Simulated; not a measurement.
Neutral moscovium, 115 electrons, occupied as [Rn] 5f14 6d10 7s2 7p3 (a chosen configuration; the ground configuration is not known). Method: scalar-relativistic Kohn-Sham, PBE, spin-unpolarised, spherical densities, finite nucleus; Fermi nuclear charge, rms radius 6.1 fm (estimated from 0.836 A^(1/3) + 0.57 fm); computed with a radial shooting solver on a logarithmic mesh with Libxc functionals.

Radial electron density D(r) = 4 pi r^2 rho(r):

```
   r/bohr * D(r) (the largest magnitude, 244, reaches the edge; | marks zero)
0.0009719 |                 *
  0.00115 |                    *
 0.001349 |                      *
 0.001583 |                          *
 0.001858 |                             *
  0.00218 |                                *
 0.002559 |                                   *
 0.003003 |                                     *
 0.003524 |                                       *
 0.004135 |                                         *
 0.004853 |                                         *
  0.00574 |                                        *
 0.006736 |                                       *
 0.007905 |                                     *
 0.009277 |                                   *
  0.01089 |                                  *
  0.01278 |                                  *
  0.01499 |                                    *
  0.01759 |                                        *
  0.02065 |                                              *
  0.02423 |                                                   *
  0.02843 |                                                      *
  0.03363 |                                                     *
  0.03947 |                                                 *
  0.04632 |                                            *
  0.05436 |                                          *
  0.06379 |                                              *
  0.07485 |                                                   *
  0.08784 |                                                      *
   0.1031 |                                                  *
    0.121 |                                          *
    0.142 |                                     *
   0.1679 |                                       *
   0.1971 |                                          *
   0.2313 |                                        *
   0.2714 |                              *
   0.3185 |                     *
   0.3737 |                 *
   0.4386 |                 *
   0.5147 |                 *
    0.604 |              *
   0.7088 |          *
   0.8318 |       *
   0.9839 |     *
    1.155 |    *
    1.355 |   *
     1.59 | *
    1.866 | *
     2.19 |*
     2.57 |*
    3.016 *
    3.539 *
    4.153 *
    4.912 *
    5.765 *
    6.765 *
    7.939 *
    9.316 *
    10.93 *
```

D(r) has 5 maxima, at r = 0.00478, 0.0296, 0.0871, 0.203, 0.468 bohr, and minima at 0.0116, 0.0526, 0.148, 0.386 bohr, inside which lie 1.77, 10.40, 30.18, 62.90 electrons.

The calculation behind this took 0.19 s of wall time on one thread (processor not recorded).
